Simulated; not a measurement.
Match the barriers

Saddle point of CH8OSi2, singlet (CH₈OSi₂ ([CH3][SiH]([OH])[SiH3]) → Si₂H₄O ([O][SiH][SiH3]) + CH₄; bonds formed: C2–H4; bonds broken: Si1–C2, O3–H4), PBE0-D4/def2-TZVP structure:

Si1  (-0.903, -0.251, 0.356)
C2  (1.069, -0.682, 1.007)
O3  (-1.251, -1.780, 0.238)
H4  (0.094, -1.522, 0.684)
H5  (-1.419, 0.567, 1.496)
Si6  (-0.509, 1.115, -1.516)
H7  (1.371, -1.292, 1.863)
H8  (1.811, -0.732, 0.213)
H9  (1.032, 0.344, 1.403)
H10  (0.361, 0.408, -2.492)
H11  (-1.810, 1.443, -2.157)
H12  (0.152, 2.382, -1.096)
(Å)

Program: an electronic-structure code. Basis: def2-TZVPP, with def2-QZVPP for the basis limit. Cores are frozen in the correlated methods. Extrapolation: Hartree–Fock as exp(−7.88 √X), correlation as X^−2.97. Four methods, as single points on the PBE0-D4 structures, gave these electronic barriers from the start structure: 262.6, 268.9, 292.3, 357.1 kJ/mol.

The methods were, in alphabetical order, BLYP-D4, CCSD(T), HF, r2SCAN-D4. Which gave which? (A judgement: the text doesn't fix the answer.)

The calculation gives: BLYP-D4 262.6; r2SCAN-D4 268.9; CCSD(T) 292.3; HF 357.1 kJ/mol. For comparison, CCSD(T) at an estimated basis limit (MP2 extrapolated from triple and quadruple zeta, plus CCSD(T) − MP2 in triple zeta) gives 289.4 kJ/mol.

The T1 diagnostic stays at or below 0.018.

Labels in which every atom is bracketed show which atoms are joined, not bond orders.

For scale, one of the runs: CCSD(T)/def2-TZVPP, 258 basis functions (an equivalent command: `dft run in.yaml --threads 4`). The run took 110 s on 4 CPU threads (shared host), with 5.6 GiB of host memory at its peak.
